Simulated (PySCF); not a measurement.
C₈H₉, doublet, at a GFN2-xTB geometry; PySCF with TPSS/6-31G.

Starting point, a job that works:

Input for PySCF:
```python
from pyscf import gto, scf, dft

mol = gto.Mole()
mol.atom = '''
    C     2.91742590   -0.17673223    0.31672927
    C     1.42943026   -0.08869902    0.16920062
    C     0.80206715   -0.24088714   -1.06956699
    C    -0.57238860   -0.14711991   -1.18853431
    C    -1.38289773    0.10145606   -0.08961078
    C    -2.87338756    0.18291683   -0.22275864
    C    -0.76540901    0.25573044    1.15673240
    C     0.58853417    0.15451996    1.22260028
    H     3.37915226   -0.51513385   -0.60763733
    H     3.17866171   -0.86730227    1.11669960
    H     3.32692235    0.80022219    0.57312665
    H     1.40921459   -0.43478628   -1.94365835
    H    -1.02814033   -0.27008641   -2.16142229
    H    -3.31720484    0.66572598    0.64450429
    H    -3.29692110   -0.81842769   -0.31004307
    H    -3.14799907    0.74228954   -1.11539295
    H    -1.36393282    0.45038901    2.03507240
'''
mol.basis = '6-31g'
mol.spin = 1
mol.verbose = 4
mol.build()

mf = dft.UKS(mol)
mf.xc = 'tpss'
mf.kernel()
```

It converges to -310.18546 Eh.

Edit:
```diff
 mf.xc = 'tpss'
+mf.grids.level = 0
 mf.kernel()
```

Problem. Predict the outcome of the edited job.

Solution. grids.level = 0 is too coarse. The run ends without an error, but with the wrong result: -310.29601 Eh against -310.18546 Eh for the correct input (-69.4 kcal/mol). Signs: electrons on the grid 57.042 in place of 57.000.

Edit:
```diff
 mol.spin = 1
+mol.max_memory = 4
 mol.build()
```

Problem. What happens when this is run?

Solution. max_memory was typed in GB, but PySCF reads MB. The program accepts it and gives the same energy as the correct input, -310.18546 Eh, so here the slip does no harm.

Edit:
```diff
 mf.xc = 'tpss'
-mf.kernel()
+mf.kernel
+print('E =', mf.e_tot)
```

Problem. What happens when this is run?

Solution. mf.kernel was named but not called. No SCF is run; the script ends without an error and prints an energy of 0.

Edit:
```diff
 mol.basis = '6-31g'
-mol.spin = 1
+mol.spin = 2
 mol.build()
```

Problem. What happens when this is run?

Solution. spin was given the multiplicity 2S+1, but PySCF reads 2S. The program stops before any SCF cycle: `RuntimeError: Electron number 57 and spin 2 are not consistent`.
